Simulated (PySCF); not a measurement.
**Substituent effects on chemical shifts**

Parent skeleton `[CH3:1][S:2](=[O:3])[CH:4]1[CH2:5][CH2:6][S:7]1`; one hydrogen on atom 6 is replaced by X. Hydrogens on one atom are averaged.

PySCF calculation with geometry: GFN2-xTB and GIAO PBE0/pcSseg-1 shieldings; averaged over atoms made equivalent by symmetry, fast rotation or ring inversion, single conformer, in vacuum, non-relativistic.

Chemical shifts δ = σref − σ; 13C, 1H vs TMS; CS2 for 33S; 17O against H2O, all at this level.

Task: Give δ (ppm) for X = OSiH3, CHO, propynyl.

Result: 
| X | SMILES | C1 | S2 | O3 | C4 | C5 | C6 | S7 | H(C1) | H(C4) |
| --- | --- | --- | --- | --- | --- | --- | --- | --- | --- | --- |
| OSiH3 | C[S@@](=O)[C@H]1C[C@H](O[SiH3])S1 | 43.6 | 318.9 | 31.0 | 68.2 | 43.1 | 79.1 | 80.6 | 2.20 | 3.64 |
| CHO | C[S@@](=O)[C@@H]1C[C@H](C=O)S1 | 40.6 | 354.5 | 70.8 | 69.6 | 26.9 | 46.9 | 76.0 | 2.20 | 3.57 |
| propynyl | CC#C[C@@H]1C[C@@H]([S@@](C)=O)S1 | 41.3 | 352.3 | 78.1 | 67.4 | 38.3 | 33.8 | 101.9 | 2.26 | 3.57 |

Task: Which position responds most, and to which substituents?

Result: O3: from 31.0 ppm with OSiH3 to 78.1 ppm with propynyl.

Experimental scales use liquid or dissolved standards, which lie at an offset from isolated H2O (liquid H2O: subtract about 36 ppm).

Cost: 3 timed runs behind this (PBE0/pcSseg-1 NMR shielding; inputs of 17 to 20 atoms) took 89 s to 2.2 min of wall time each, on one thread of Intel Xeon at 2.7 GHz. The hosts were shared with other jobs, which can slow a run.
